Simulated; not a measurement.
Computed with an electronic-structure code on PBE0-D4/def2-TZVP structures; ΔE is electronic, products minus reactants. CBS: MP2 limit from def2 TZ/QZ plus the TZ coupled-cluster correction, frozen cores. Functionals use def2-TZVPP. Scalar relativity is left out up to krypton. One conformer a species, not always the lowest.

`C=C[NH][Zn][CH3]` + `C=CCN[SiH3]` → `C=CCN([SiH3])C=C` + `[CH3][Zn][NH2]`  (substitution at a C–N bond)

`C=C[NH][Zn][CH3]`:

```xyz
12

C     0.360    1.405   -1.716
C     0.068    1.923   -0.517
N    -0.184    1.233    0.642
Zn   -0.174   -0.596    0.811
C    -0.170   -2.508    1.025
H     0.541    2.049   -2.564
H     0.427    0.332   -1.884
H     0.019    3.008   -0.426
H    -0.383    1.831    1.426
H    -0.124   -2.781    2.082
H    -1.074   -2.949    0.599
H     0.695   -2.947    0.523
```

`C=CCN[SiH3]`:

Cartesian coordinates in Å:
```
C 2.489 0.226 0.687
C 1.166 0.310 0.702
C 0.250 -0.747 0.171
N -0.624 -0.267 -0.883
Si -2.233 0.271 -0.619
H 2.992 -0.651 0.292
H 3.117 1.022 1.072
H 0.683 1.203 1.094
H -0.382 -1.126 0.984
H 0.842 -1.600 -0.179
H -0.119 0.107 -1.672
H -2.980 -0.800 0.093
H -2.367 1.509 0.209
H -2.834 0.543 -1.951
```

`C=CCN([SiH3])C=C`:

Cartesian coordinates in Å:
```
C -0.780 1.753 -1.932
C -0.990 0.967 -0.888
C -0.441 -0.421 -0.748
N 0.123 -0.707 0.559
Si -0.830 -1.583 1.709
C 1.365 -0.185 0.872
C 2.135 0.596 0.111
H -0.149 1.439 -2.759
H -1.227 2.737 -2.003
H -1.615 1.311 -0.067
H -1.252 -1.139 -0.923
H 0.313 -0.608 -1.521
H 0.057 -1.944 2.842
H -1.984 -0.792 2.223
H -1.384 -2.796 1.050
H 1.723 -0.488 1.852
H 3.107 0.894 0.480
H 1.832 0.965 -0.858
```

`[CH3][Zn][NH2]`:

```xyz
8

C     0.696    0.495    1.386
Zn   -0.113   -0.116   -0.253
N    -0.817   -0.803   -1.786
H     0.270   -0.030    2.245
H     0.536    1.565    1.530
H     1.772    0.309    1.381
H    -0.539   -0.413   -2.675
H    -1.806   -1.006   -1.827
```

```json
{"level": "revPBE", "ΔE (kcal/mol)": "2.4"}
{"level": "MP2/CBS(def2)", "ΔE (kcal/mol)": "-2.4"}
```

Task: What does CCSD(T)/CBS give? (Estimate.)

Result: Computed: -1.1 kcal/mol. The listed levels differ from it by 3.5, -1.3 kcal/mol.

Largest T1 diagnostic among the species: 0.014.

In def2-TZVPP, CCSD(T) changes the Hartree–Fock value by −5.2 kcal/mol (the triples alone add −0.7 kcal/mol) and MP2 changes it by −6.5 kcal/mol. Leaving LDA and LC-ωPBE aside and taking each functional with its dispersion term where it has one, the values, not all of them listed here, spread over 1.4 kcal/mol, from revPBE-D4 to BHLYP-D4. LDA lies −2.5 kcal/mol from PBE without D4. At CCSD(T), def2-SVP lies +3.6 kcal/mol from the extrapolated value and def2-TZVPP +0.2 kcal/mol.

CCSD(T)/CBS has its own doubt, a few kJ/mol, so smaller differences from it don't rank the levels.

Wall times of runs on species here (8 to 18 atoms): revPBE-D4/def2-TZVPP single point (4 runs), 1 to 7.5 s each on 2 to 4 threads, plus one NVIDIA H100 GPU for one of the runs; LC-wPBE/def2-TZVPP single point (4 runs), 1.2 to 9 s each on 2 to 4 threads, plus one NVIDIA H100 GPU for one of the runs; PBE0-D4/def2-TZVPP single point (4 runs), 1.3 to 7.5 s each on 2 to 4 threads, plus one NVIDIA H100 GPU for one of the runs; CCSD(T)/def2-SVP single point (2 runs), 9.5 to 10 s each on 2 to 4 threads, plus one NVIDIA H100 GPU for one of the runs; PBE0-D4/def2-TZVP relaxation (4 runs), 10 to 67 s each on 2 to 4 threads, plus one NVIDIA H100 GPU for one of the runs; PBE0-D4/def2-TZVP vibrational analysis (3 runs), 43 s to 4.2 min each on 4 threads. They ran on AMD EPYC 7R13 or Arm Neoverse V2 (where recorded). Some hosts and some GPUs were shared, so the times are rough. The program was a development build.
